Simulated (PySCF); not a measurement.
C₆H₁₂O₂.
SMILES: `CC[C@@H]1CO[C@H]1OC`

The closed-shell SCF was solved with PySCF and density fitting under several settings on one GFN2-xTB geometry (grid level 2 and gas phase unless stated).

```json
{"settings": "PBE0/pcSseg-1", "basis functions": "196", "SCF cycles": "14", "E (Eh)": "-385.7792", "HOMO (eV)": "-7.44", "LUMO (eV)": "1.55", "dipole (D)": "1.18"}
{"settings": "PBE0/def2-SVPD", "basis functions": "262", "SCF cycles": "14", "E (Eh)": "-385.5685", "HOMO (eV)": "-7.58", "LUMO (eV)": "0.80", "dipole (D)": "1.23"}
```

Question: Estimate the rows for these settings: (1) PBE0/6-31G*, grid level 4; (2) BLYP/STO-3G, energy threshold 1e-08 Eh.

Answer: 
```tsv
settings	basis functions	SCF cycles	E (Eh)	HOMO (eV)	LUMO (eV)	dipole (D)
PBE0/6-31G*, grid level 4	136	14	-385.8171	-7.20	2.66	1.11
BLYP/STO-3G, energy threshold 1e-08 Eh	52	9	-381.1335	-1.93	6.05	0.88
```

Question: Over all rows, what range does the HOMO–LUMO gap span?

Answer: From 7.98 eV (BLYP/STO-3G, energy threshold 1e-08 Eh) to 9.86 eV (PBE0/6-31G*, grid level 4). The functional of the narrowest has no exact exchange, that of the widest 25 % exact exchange.

Question: And the dipole moment?

Answer: From 0.88 D (BLYP/STO-3G, energy threshold 1e-08 Eh) to 1.23 D (PBE0/def2-SVPD); the largest is 1.40 times the smallest, and the median is 1.15 D.

Question: Compare two rows with the functional PBE0: PBE0/6-31G*, grid level 4 and PBE0/def2-SVPD. Which energy is lower, and by how much?

Answer: PBE0/6-31G*, grid level 4 (136 functions) lies 0.2486 Eh or 156 kcal/mol below PBE0/def2-SVPD (262 functions). The smaller set gives the lower energy; the two sets aren't nested, so the variational bound doesn't order them by size.

Whole jobs, the steps after the SCF included, on an Intel Xeon Platinum 8488C with one thread, no GPU, shared host:

```json
{"settings": "PBE0/pcSseg-1", "work after the SCF": "shieldings, ring-centre shieldings, charges and field gradients, density and orbital grids written", "wall time": "39 s", "peak memory": "0.82 GiB"}
{"settings": "PBE0/def2-SVPD", "work after the SCF": "6 singlets by full TDDFT, 2 Tamm–Dancoff triplets, polarisability, density and orbital grids written", "wall time": "59 s", "peak memory": "1.0 GiB"}
{"settings": "PBE0/6-31G*, grid level 4", "work after the SCF": "12 singlets by full TDDFT, polarisability", "wall time": "47 s", "peak memory": "0.76 GiB"}
{"settings": "BLYP/STO-3G, energy threshold 1e-08 Eh", "work after the SCF": "shieldings, ring-centre shieldings", "wall time": "9.3 s", "peak memory": "0.44 GiB"}
```

Cycle counts include a coarse-grid stage where the run had one. All basis functions are spherical, in the Pople sets too.

Shape of the structure used: `[CH3:1][CH2:2][C@@H:3]1[CH2:4][O:5][C@H:6]1[O:7][CH3:8]`: C1–C2–C3–C4 174°, O5–C6–O7–C8 -69°.

One conformer stands for the species.
